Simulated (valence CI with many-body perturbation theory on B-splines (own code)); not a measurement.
**Fl41+: calculated level list**

Level of theory: relativistic CI+MBPT: five valence electrons over a frozen Dirac-Fock core [Xe] 4f14, a basis of 7 s, 7 p, 8 d, 6 f, 4 g, 1 h functions for each j, with the one-electron correlation potential Σ1 (screened to all orders), the two-electron term Σ2, the three-electron term Σ3, Breit, model QED; selected single and double excitations, second order for the rest (own B-spline code, finite nucleus).

No measured spectrum was set against this ion. As an estimate, large intervals hold to a few tenths of a per cent, small ones and those within an open d or f shell to about a per cent. The list stops below the first excitations out of the core. Only levels of the ground parity were solved; by the run's estimate the other parity begins above the list, which can be wrong where configurations are misplaced. The start configuration was taken from a lighter ion of the sequence.

Levels 1 to 33 of 33, with energies above the lowest level, (5d3/2^4 5d5/2) J=5/2. "Leading %" is the weight of the configuration and term that name the level; weights of strongly mixed levels are sums over their largest components and can fall short. In the jj column 3d3/2^4 stands for four electrons in 3d with j = 3/2. Lifetimes count E1, E2, E3, M1 and M2 decay at the calculated energies, and are blank where another channel may lead or the interval is too uncertain; long ones can be off by a factor of two.

```tsv
No.	Configuration	Term	J	E (cm⁻¹)	Leading %	Lifetime	g	Leading jj
1	5d5	2D	5/2	0	28		1.236	5d3/2^4 5d5/2 (99 %)
2	5d5	6S	5/2	318670	30	1.05 μs	1.327	5d3/2^3 5d5/2^2 (98 %)
3	5d5	4G	7/2	349260	29	2.32 μs	1.176	5d3/2^3 5d5/2^2 (100 %)
4	5d5	4D	3/2	353620	38	1.15 μs	1.121	5d3/2^3 5d5/2^2 (99 %)
5	5d5	2H	11/2	357120	47		1.096	5d3/2^3 5d5/2^2 (99 %)
6	5d5	2G	9/2	369300	37	604 μs	1.133	5d3/2^3 5d5/2^2 (99 %)
7	5d5	2D	5/2	378920	40	56.3 μs	1.123	5d3/2^3 5d5/2^2 (98 %)
8	5d5	2F	7/2	389640	40	68.6 μs	1.058	5d3/2^3 5d5/2^2 (99 %)
9	5d5	2S	1/2	390460	36	193 μs	1.709	5d3/2^3 5d5/2^2 (98 %)
10	5d5	2D	3/2	438790	66	16.4 μs	0.812	5d3/2^3 5d5/2^2 (98 %)
11	5d5	6S	5/2	664250	40	563 ns	1.349	5d3/2^2 5d5/2^3 (98 %)
12	5d5	4D	7/2	689310	52	957 ns	1.214	5d3/2^2 5d5/2^3 (100 %)
13	5d5	4G	11/2	694410	51	1.43 μs	1.099	5d3/2^2 5d5/2^3 (99 %)
14	5d5	4G	9/2	697660	65	1.43 μs	1.147	5d3/2^2 5d5/2^3 (99 %)
15	5d5	4D	1/2	706870	79	764 ns	0.416	5d3/2^2 5d5/2^3 (99 %)
16	5d5	2I	13/2	711490	100	7.18 μs	1.073	5d3/2^2 5d5/2^3 (100 %)
17	5d5	4P	3/2	713510	54	605 ns	1.161	5d3/2^2 5d5/2^3 (99 %)
18	5d5	2F	5/2	715260	42	1.04 μs	1.020	5d3/2^2 5d5/2^3 (99 %)
19	5d5	2H	9/2	732840	52	958 ns	1.108	5d3/2^2 5d5/2^3 (100 %)
20	5d5	2G	7/2	737590	61	2.94 μs	0.988	5d3/2^2 5d5/2^3 (100 %)
21	5d5	4F	5/2	740520	66	870 ns	1.057	5d3/2^2 5d5/2^3 (99 %)
22	5d5	2D	3/2	740730	81	2.24 μs	0.871	5d3/2^2 5d5/2^3 (98 %)
23	5d5	4P	1/2	757300	51	1.26 μs	1.740	5d3/2^2 5d5/2^3 (96 %)
24	5d5	2G	7/2	760790	49	1.82 μs	1.032	5d3/2^2 5d5/2^3 (99 %)
25	5d5	2G	9/2	783100	81	3.36 μs	1.105	5d3/2^2 5d5/2^3 (99 %)
26	5d5	2P	3/2	817420	74	3.15 μs	1.183	5d3/2^2 5d5/2^3 (99 %)
27	5d5	2D	5/2	831400	82	2.07 μs	1.181	5d3/2^2 5d5/2^3 (98 %)
28	5d5	4P	5/2	1042100	33	394 ns	1.269	5d3/2 5d5/2^4 (98 %)
29	5d5	2F	7/2	1068500	28	566 ns	1.185	5d3/2 5d5/2^4 (99 %)
30	5d5	4D	3/2	1073900	33	458 ns	1.037	5d3/2 5d5/2^4 (99 %)
31	5d5	2H	11/2	1076600	53	742 ns	1.080	5d3/2 5d5/2^4 (99 %)
32	5d5	2G	9/2	1090800	47	790 ns	1.122	5d3/2 5d5/2^4 (99 %)
33	5d5	2D	5/2	1102000	54	736 ns	1.113	5d3/2 5d5/2^4 (98 %)
```

The ionisation energy to 5d4 3P_0 of the next ion comes out as 1526.3 eV. All 33 levels together are meant to be complete up to 1102400 cm⁻¹.

The run behind this took 5.2 min of wall time on one thread of Arm Neoverse V1. The host was shared, so the time is rough.
